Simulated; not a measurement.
# Nudged elastic band run: BClH5OP

The input (input.yaml):

```yaml
crystal:
  periodic: [false, false, false]
  atoms:
    - { symbol: B, position_ang: [-0.166938, -1.108376, -0.165016] }
    - { symbol: Cl, position_ang: [0.021162, -2.814836, 0.340855] }
    - { symbol: O, position_ang: [0.909089, -0.322485, -0.438542] }
    - { symbol: H, position_ang: [1.756861, -0.801985, -0.325715] }
    - { symbol: H, position_ang: [-1.266729, -0.643307, -0.265634] }
    - { symbol: P, position_ang: [0.248313, 3.710099, 1.041313] }
    - { symbol: H, position_ang: [1.449905, 3.933676, 1.797783] }
    - { symbol: H, position_ang: [0.809401, 2.587184, 0.343742] }
    - { symbol: H, position_ang: [-0.319766, 2.87623, 2.065014] }
basis:
  gaussian: { orbitals: "6-31G*" }
hamiltonian:
  xc: revpbe
neb:
  order_check: false
  images: 7
  f_tol: 0.03
  max_iterations: 60
  final_atoms:
    - { symbol: B, position_ang: [0.30475582, 1.16058732, -0.51281076] }
    - { symbol: Cl, position_ang: [0.70200449, -1.57625819, 2.86799637] }
    - { symbol: O, position_ang: [0.31961257, -0.1334792, -0.02636297] }
    - { symbol: H, position_ang: [0.02207667, -0.776311, -0.70186144] }
    - { symbol: H, position_ang: [-0.0434795, 1.36319832, -1.65384603] }
    - { symbol: P, position_ang: [1.0230801, 2.59462393, 0.56124867] }
    - { symbol: H, position_ang: [-0.01556092, 3.54242402, 0.2882303] }
    - { symbol: H, position_ang: [0.542567, 2.19047599, 1.84924132] }
    - { symbol: H, position_ang: [0.58624178, -0.9490612, 1.72196454] }
  initial_path:
    images:
      - { positions_ang: [[-0.166938, -1.108376, -0.165016], [0.021162, -2.814836, 0.340855], [0.909089, -0.322485, -0.438542], [1.756861, -0.801985, -0.325715], [-1.266729, -0.643307, -0.265634], [0.248313, 3.710099, 1.041313], [1.449905, 3.933676, 1.797783], [0.809401, 2.587184, 0.343742], [-0.319766, 2.87623, 2.065014]] }
      - { positions_ang: [[-0.1208312, -0.83549981, -0.11985357], [0.02821998, -2.10847751, 0.81194941], [0.98875468, -0.23931298, -0.505733], [1.70596078, -0.83507376, -0.45808421], [-1.2053077, -0.49610779, -0.34022821], [0.20241993, 3.304708, 0.95243575], [1.24805112, 3.49049972, 1.84356175], [0.81716722, 2.65477383, 0.20242704], [-0.22313683, 2.48069029, 2.00732505]] }
      - { positions_ang: [[-0.0747244, -0.56262362, -0.07469115], [0.03527797, -1.40211901, 1.28304383], [1.06842036, -0.15614096, -0.572924], [1.65506056, -0.86816252, -0.59045342], [-1.14388639, -0.34890858, -0.41482242], [0.15652687, 2.89931701, 0.8635585], [1.04619724, 3.04732344, 1.88934049], [0.82493344, 2.72236367, 0.06111208], [-0.12650765, 2.08515059, 1.94963609]] }
      - { positions_ang: [[-0.0286176, -0.28974743, -0.02952872], [0.04233595, -0.69576052, 1.75413824], [1.14808605, -0.07296894, -0.640115], [1.60416034, -0.90125128, -0.72282263], [-1.08246509, -0.20170937, -0.48941663], [0.1106338, 2.49392601, 0.77468125], [0.84434336, 2.60414715, 1.93511924], [0.83269966, 2.7899535, -0.08020288], [-0.02987848, 1.68961088, 1.89194714]] }
      - { positions_ang: [[0.0174892, -0.01687124, 0.0156337], [0.04939393, 0.01059798, 2.22523265], [1.22775173, 0.01020308, -0.707306], [1.55326012, -0.93434005, -0.85519184], [-1.02104378, -0.05451016, -0.56401084], [0.06474074, 2.08853501, 0.685804], [0.64248948, 2.16097087, 1.98089799], [0.84046588, 2.85754334, -0.22151783], [0.0667507, 1.29407117, 1.83425819]] }
      - { positions_ang: [[0.08930586, 0.2774934, -0.11647741], [0.21254657, -0.38611606, 2.38592358], [1.00071694, -0.02571749, -0.53707024], [1.17046426, -0.89483278, -0.81685924], [-0.77665271, 0.29991696, -0.83646964], [0.30432558, 2.21505724, 0.65466516], [0.47797688, 2.50633416, 1.55773107], [0.76599116, 2.6907765, 0.29617196], [0.19662347, 0.73328808, 1.80618477]] }
      - { positions_ang: [[0.16112251, 0.57185804, -0.24858853], [0.37569921, -0.78283011, 2.54661451], [0.77368215, -0.06163806, -0.36683449], [0.78766839, -0.85532552, -0.77852664], [-0.53226164, 0.65434408, -1.10892843], [0.54391042, 2.34157947, 0.62352633], [0.31346428, 2.85169745, 1.13456414], [0.69151644, 2.52400967, 0.81386174], [0.32649624, 0.17250499, 1.77811136]] }
      - { positions_ang: [[0.23293917, 0.86622268, -0.38069965], [0.53885185, -1.17954415, 2.70730544], [0.54664736, -0.09755863, -0.19659873], [0.40487253, -0.81581826, -0.74019404], [-0.28787057, 1.0087712, -1.38138723], [0.78349526, 2.4681017, 0.5923875], [0.14895168, 3.19706074, 0.71139722], [0.61704172, 2.35724283, 1.33155153], [0.45636901, -0.38827811, 1.75003795]] }
      - { positions_ang: [[0.30475582, 1.16058732, -0.51281076], [0.70200449, -1.57625819, 2.86799637], [0.31961257, -0.1334792, -0.02636297], [0.02207667, -0.776311, -0.70186144], [-0.0434795, 1.36319832, -1.65384603], [1.0230801, 2.59462393, 0.56124867], [-0.01556092, 3.54242402, 0.2882303], [0.542567, 2.19047599, 1.84924132], [0.58624178, -0.9490612, 1.72196454]] }
```

Launched with:

```bash
$ dft run input.yaml --threads 1 --pin off --max-ram 2048MiB --backend cpu --events-out ev --progress --plain --runs-dir out
```

Output, in part (warnings, iteration lines, the closing report on the highest movable image, with atoms numbered from 0):

```
NEB end point (image 0): max|allowed force component| = 1.691e-2 eV/Å (the criterion of neb.relax_end_points is 1.000e-2)
NEB end point (image 8): max|allowed force component| = 2.784e-2 eV/Å (the criterion of neb.relax_end_points is 1.000e-2)
NEB iter   1: max|band force component| = 7.965e2 eV/Å  barrier→ = 220.8147 eV  barrier← = 219.9638 eV  Δτ_max = 0.1996 Å  (238 SCF iters)
NEB iter   2: max|band force component| = 1.148e2 eV/Å  barrier→ = 45.5027 eV  barrier← = 44.6517 eV  Δτ_max = 0.2000 Å  (222 SCF iters)
NEB iter   3: max|band force component| = 1.009e2 eV/Å  barrier→ = 33.2253 eV  barrier← = 32.3743 eV  Δτ_max = 0.2000 Å  (219 SCF iters)
NEB iter   4: max|band force component| = 5.871e1 eV/Å  barrier→ = 17.6702 eV  barrier← = 16.8193 eV  Δτ_max = 0.2000 Å  (227 SCF iters)
NEB iter   5: max|band force component| = 3.390e1 eV/Å  barrier→ = 9.9177 eV  barrier← = 9.0668 eV  Δτ_max = 0.2000 Å  (237 SCF iters)
NEB iter   6: max|band force component| = 1.694e1 eV/Å  barrier→ = 5.7535 eV  barrier← = 4.9025 eV  Δτ_max = 0.2000 Å  (233 SCF iters)
NEB iter   7: max|band force component| = 8.049e0 eV/Å  barrier→ = 3.7770 eV  barrier← = 2.9261 eV  Δτ_max = 0.1983 Å  (201 SCF iters)
NEB iter   8: max|band force component| = 4.645e0 eV/Å  barrier→ = 3.0891 eV  barrier← = 2.2381 eV  Δτ_max = 0.1026 Å  (206 SCF iters)
NEB iter   9: max|band force component| = 3.627e0 eV/Å  barrier→ = 2.6816 eV  barrier← = 1.8307 eV  Δτ_max = 0.2000 Å  (196 SCF iters)
NEB iter  10: max|band force component| = 2.650e0 eV/Å  barrier→ = 1.7034 eV  barrier← = 0.8524 eV  Δτ_max = 0.2000 Å  (198 SCF iters)
NEB iter  11: max|band force component| = 2.917e0 eV/Å  barrier→ = 1.4116 eV  barrier← = 0.5606 eV  Δτ_max = 0.1001 Å  (200 SCF iters)
NEB iter  12: max|band force component| = 9.429e-1 eV/Å  barrier→ = 1.4295 eV  barrier← = 0.5786 eV  Δτ_max = 0.1994 Å  (196 SCF iters)
NEB iter  13: max|band force component| = 6.728e-1 eV/Å  barrier→ = 1.4221 eV  barrier← = 0.5712 eV  Δτ_max = 0.1963 Å  (200 SCF iters)
NEB iter  14: max|band force component| = 3.440e-1 eV/Å  barrier→ = 1.4235 eV  barrier← = 0.5726 eV  CI = image 4  Δτ_max = 0.1973 Å  (196 SCF iters)
NEB iter  15: max|band force component| = 3.477e-1 eV/Å  barrier→ = 1.5174 eV  barrier← = 0.6665 eV  CI = image 4  Δτ_max = 0.2000 Å  (191 SCF iters)
NEB iter  16: max|band force component| = 1.025e0 eV/Å  barrier→ = 1.8033 eV  barrier← = 0.9524 eV  CI = image 4  Δτ_max = 0.1009 Å  (205 SCF iters)
NEB iter  17: max|band force component| = 8.876e-1 eV/Å  barrier→ = 1.8533 eV  barrier← = 1.0024 eV  CI = image 4  Δτ_max = 0.1992 Å  (196 SCF iters)
NEB iter  18: max|band force component| = 8.199e-1 eV/Å  barrier→ = 1.8950 eV  barrier← = 1.0441 eV  CI = image 4  Δτ_max = 0.2000 Å  (194 SCF iters)
NEB iter  19: max|band force component| = 8.436e-1 eV/Å  barrier→ = 1.8246 eV  barrier← = 0.9737 eV  CI = image 4  Δτ_max = 0.2000 Å  (194 SCF iters)
NEB iter  20: max|band force component| = 9.545e-1 eV/Å  barrier→ = 1.7260 eV  barrier← = 0.8751 eV  CI = image 4  Δτ_max = 0.1998 Å  (188 SCF iters)
NEB iter  21: max|band force component| = 1.036e0 eV/Å  barrier→ = 1.6967 eV  barrier← = 0.8458 eV  CI = image 4  Δτ_max = 0.2000 Å  (190 SCF iters)
NEB iter  22: max|band force component| = 1.078e0 eV/Å  barrier→ = 1.6833 eV  barrier← = 0.8323 eV  CI = image 4  Δτ_max = 0.2000 Å  (191 SCF iters)
NEB iter  23: max|band force component| = 1.138e0 eV/Å  barrier→ = 1.6916 eV  barrier← = 0.8406 eV  CI = image 4  Δτ_max = 0.2000 Å  (192 SCF iters)
NEB iter  24: max|band force component| = 1.068e0 eV/Å  barrier→ = 2.0132 eV  barrier← = 1.1623 eV  CI = image 4  Δτ_max = 0.2000 Å  (200 SCF iters)
NEB iter  25: max|band force component| = 9.783e-1 eV/Å  barrier→ = 2.2667 eV  barrier← = 1.4157 eV  CI = image 4  Δτ_max = 0.1999 Å  (206 SCF iters)
NEB iter  26: max|band force component| = 6.273e-1 eV/Å  barrier→ = 2.2144 eV  barrier← = 1.3634 eV  CI = image 4  Δτ_max = 0.1999 Å  (192 SCF iters)
NEB iter  27: max|band force component| = 3.100e-1 eV/Å  barrier→ = 2.1569 eV  barrier← = 1.3059 eV  CI = image 4  Δτ_max = 0.1993 Å  (195 SCF iters)
NEB iter  28: max|band force component| = 4.800e-1 eV/Å  barrier→ = 2.1348 eV  barrier← = 1.2839 eV  CI = image 4  Δτ_max = 0.0999 Å  (194 SCF iters)
NEB iter  29: max|band force component| = 3.259e-1 eV/Å  barrier→ = 2.1225 eV  barrier← = 1.2716 eV  CI = image 4  Δτ_max = 0.1002 Å  (194 SCF iters)
NEB iter  30: max|band force component| = 2.206e-1 eV/Å  barrier→ = 2.1191 eV  barrier← = 1.2682 eV  CI = image 4  Δτ_max = 0.1003 Å  (199 SCF iters)
NEB iter  31: max|band force component| = 1.497e-1 eV/Å  barrier→ = 2.1184 eV  barrier← = 1.2675 eV  CI = image 4  Δτ_max = 0.1004 Å  (199 SCF iters)
NEB iter  32: max|band force component| = 1.160e-1 eV/Å  barrier→ = 2.1182 eV  barrier← = 1.2673 eV  CI = image 4  Δτ_max = 0.1008 Å  (194 SCF iters)
NEB iter  33: max|band force component| = 1.127e-1 eV/Å  barrier→ = 2.1182 eV  barrier← = 1.2672 eV  CI = image 4  Δτ_max = 0.1009 Å  (186 SCF iters)
NEB iter  34: max|band force component| = 7.544e-2 eV/Å  barrier→ = 2.1181 eV  barrier← = 1.2672 eV  CI = image 4  Δτ_max = 0.1004 Å  (183 SCF iters)
NEB iter  35: max|band force component| = 9.651e-1 eV/Å  barrier→ = 2.1181 eV  barrier← = 1.2672 eV  CI = image 4  Δτ_max = 0.0501 Å  (188 SCF iters)
NEB iter  36: max|band force component| = 3.794e-1 eV/Å  barrier→ = 2.1181 eV  barrier← = 1.2672 eV  CI = image 4  Δτ_max = 0.1004 Å  (194 SCF iters)
NEB iter  37: max|band force component| = 8.154e-1 eV/Å  barrier→ = 2.1181 eV  barrier← = 1.2672 eV  CI = image 4  Δτ_max = 0.0501 Å  (188 SCF iters)
NEB iter  38: max|band force component| = 1.385e-1 eV/Å  barrier→ = 2.1181 eV  barrier← = 1.2671 eV  CI = image 4  Δτ_max = 0.1003 Å  (190 SCF iters)
NEB iter  39: max|band force component| = 5.855e-2 eV/Å  barrier→ = 2.1181 eV  barrier← = 1.2671 eV  CI = image 4  Δτ_max = 0.2000 Å  (184 SCF iters)
NEB iter  40: max|band force component| = 9.153e-2 eV/Å  barrier→ = 2.1181 eV  barrier← = 1.2671 eV  CI = image 4  Δτ_max = 0.1008 Å  (178 SCF iters)
NEB iter  41: max|band force component| = 9.918e-2 eV/Å  barrier→ = 2.1181 eV  barrier← = 1.2671 eV  CI = image 4  Δτ_max = 0.0500 Å  (186 SCF iters)
NEB iter  42: max|band force component| = 5.938e-2 eV/Å  barrier→ = 2.1181 eV  barrier← = 1.2671 eV  CI = image 4  Δτ_max = 0.0498 Å  (178 SCF iters)
NEB iter  43: max|band force component| = 4.070e-2 eV/Å  barrier→ = 2.1181 eV  barrier← = 1.2671 eV  CI = image 4  Δτ_max = 0.0498 Å  (178 SCF iters)
NEB iter  44: max|band force component| = 8.210e-2 eV/Å  barrier→ = 2.1181 eV  barrier← = 1.2671 eV  CI = image 4  Δτ_max = 0.0249 Å  (179 SCF iters)
NEB iter  45: max|band force component| = 7.711e-2 eV/Å  barrier→ = 2.1181 eV  barrier← = 1.2671 eV  CI = image 4  Δτ_max = 0.0251 Å  (181 SCF iters)
NEB iter  46: max|band force component| = 6.412e-2 eV/Å  barrier→ = 2.1180 eV  barrier← = 1.2671 eV  CI = image 4  Δτ_max = 0.0251 Å  (195 SCF iters)
NEB iter  47: max|band force component| = 2.348e-2 eV/Å  barrier→ = 2.1180 eV  barrier← = 1.2671 eV  CI = image 4  Δτ_max = 0.0000 Å  (383 SCF iters)
Total energy: -24609.94301854 eV, -904.3987247130 hartree
Atom 0 at     0.239318     0.351196     0.211276 Å, force    -0.001150    -0.000535     0.000478 eV/Å
Atom 1 at    -0.553625    -0.682995     2.040136 Å, force    -0.000896    -0.000568     0.000249 eV/Å
Atom 2 at     1.541400    -0.029235    -0.011533 Å, force     0.000541    -0.000320    -0.001102 eV/Å
Atom 3 at     1.565638    -0.867181    -0.516603 Å, force     0.000636     0.000004     0.000347 eV/Å
Atom 4 at    -0.709476     0.215242    -0.510405 Å, force     0.000457     0.000200    -0.000559 eV/Å
Atom 5 at     0.232723     2.412628     1.074015 Å, force     0.000390     0.000164     0.000532 eV/Å
Atom 6 at     1.604127     2.422832     0.682168 Å, force    -0.000396    -0.000193    -0.000103 eV/Å
Atom 7 at    -0.319750     2.734394    -0.203232 Å, force    -0.000482    -0.000551     0.000500 eV/Å
Atom 8 at    -0.159056     0.859318     1.627980 Å, force     0.000899     0.001800    -0.000341 eV/Å
Dipole moment:     0.227237     0.213565    -0.554031 e Å
```

The run converged. The profile has 2 maxima (images 4, 6) with wells between them (image 5): this band takes more than one step, which may be the mechanism or a detour left from its start path. Neighbouring images differ by up to 2.0 eV, so the band resolves the path poorly. A vibrational analysis at the climbing image gives one clearly imaginary mode, 726i cm⁻¹: a first-order saddle point. The orbitals stay closed-shell, which can raise the energy where a bond breaks towards radicals; this wasn't checked here.

Final band (atoms are numbered from 1 in the order of the input):

| image | path coordinate (Å) | energy (kcal/mol) | B1–Cl2 (Å) | P6–H9 (Å) | B1–P6 (Å) |
| --- | --- | --- | --- | --- | --- |
| 0 | 0.00 | 0.0 | 1.79 | 1.44 | 4.98 |
| 1 | 1.74 | 0.1 | 1.79 | 1.44 | 4.80 |
| 2 | 3.47 | 0.3 | 1.79 | 1.44 | 4.39 |
| 3 | 5.21 | 3.4 | 1.78 | 1.44 | 3.66 |
| 4 | 6.95 | 48.8 | 2.25 | 1.70 | 2.23 |
| 5 | 10.69 | 19.6 | 5.19 | 2.40 | 1.94 |
| 6 | 14.44 | 23.3 | 4.92 | 3.89 | 1.94 |
| 7 | 18.19 | 23.3 | 4.20 | 3.72 | 1.94 |
| 8 | 21.94 | 19.6 | 4.37 | 3.75 | 1.93 |

Run time: 20 min on 1 thread of Arm Neoverse N1, with other jobs on the host, peak memory 0.13 GiB.
